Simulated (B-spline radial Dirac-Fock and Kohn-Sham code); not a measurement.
**Form factor and incoherent scattering function of Dy⁺**

System: Dy⁺, configuration 1s2 2s2 2p6 3s2 3p6 3d10 4s2 4p6 4d10 4f10 5s2 5p6 6s1.

Model: Dirac-Fock orbitals of the configuration average with a finite nucleus. Program: an atomic code on a B-spline grid. f₀ is the Fourier transform of the spherical electron density, S the Waller-Hartree incoherent function, and s = sin θ/λ.

```csv
s (Å⁻¹),f₀,S
0,65.000,0.000
0.03,64.640,0.482
0.04,64.369,0.823
0.05,64.032,1.227
0.07,63.189,2.151
0.08,62.698,2.646
0.1,61.610,3.667
0.13,59.791,5.239
0.16,57.832,6.836
0.21,54.401,9.437
0.26,50.928,11.860
0.32,46.931,14.558
0.41,41.609,18.209
0.51,36.682,21.659
0.64,31.458,25.436
0.81,26.088,29.702
1.01,21.531,34.061
1.27,17.802,38.915
1.6,14.913,43.716
2.01,12.073,47.815
2.53,8.959,51.340
3.18,6.441,54.454
3.99,5.008,57.177
```

f₀ starts at the number of electrons, 65, and has fallen to half at s ≈ 0.61 Å⁻¹. The sum of ⟨r²⟩ over the electrons is 55.43 bohr².

Values without a named source are computed, but for edge energies of neutral atoms, which are taken from tables.
